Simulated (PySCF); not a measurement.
B(Me)2(OH)(NH3) (C2H10BNO), SMILES CB(C)O.N (of its parts, which are bonded in the computed structure), neutral, multiplicity 1.

The structure is a stationary point at PBE0-D3(BJ)/def2-SVP. The structure was generated by enumeration; whether it is a known compound was not checked. Other conformers were not sampled.

Two levels are set side by side: TDA-PBE/def2-SVPD (PySCF) and TDA-B3LYP/def2-SVPD (PySCF). Vertical, same geometry. The lowest singlet is HOMO→LUMO 99 % with PBE and HOMO→LUMO 99 % with the other functional; states are paired by order. Differences are taken from unrounded values.

```tsv
quantity	TDA-B3LYP
lowest singlet excitation (eV)	5.61
lowest triplet excitation (TDA) (eV)	5.50
```

Q: What does TDA-PBE give, and how far is it from TDA-B3LYP? (An estimate is asked for; the answer gives what the named calculation found.)

A: 
| quantity | TDA-PBE | TDA-PBE minus TDA-B3LYP |
|---|---|---|
| lowest singlet excitation (eV) | 4.84 | -0.77 |
| lowest triplet excitation (TDA) (eV) | 4.72 | -0.78 |

Functionals without exact exchange tend to place singlet excitations lower, as here. Differences between two approximate levels are no errors against the true value.

Rough cost on one machine, each run with all the roots and properties that it gave: TDA-B3LYP against TDA-PBE within a factor of 2.
